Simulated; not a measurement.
Input:

Input:
```yaml
crystal:
  periodic: [false, false, false]
  atoms:
    - {symbol: N, position_ang: [-0.00000000, -0.00000000, -0.55206952]}
    - {symbol: N, position_ang: [0.00000000, 0.00000000, 0.55206952]}
basis:
  gaussian:
    orbitals: aug-cc-pVDZ
total_charge: 2
magnetization: {spin_polarized: true, initial_magnetization: 2}
correlation: {method: ccsd_t, electrons: outside_noble_gas}
```

Task: What final total energy does it print?

Result: -107.70172 Eh (CCSD(T)/aug-cc-pVDZ). The basis has 46 functions.

This state (charge 2, triplet) is run at the relaxed geometry of the species with charge 1 and multiplicity 2.

The program attaches cautions to this result: large difference.
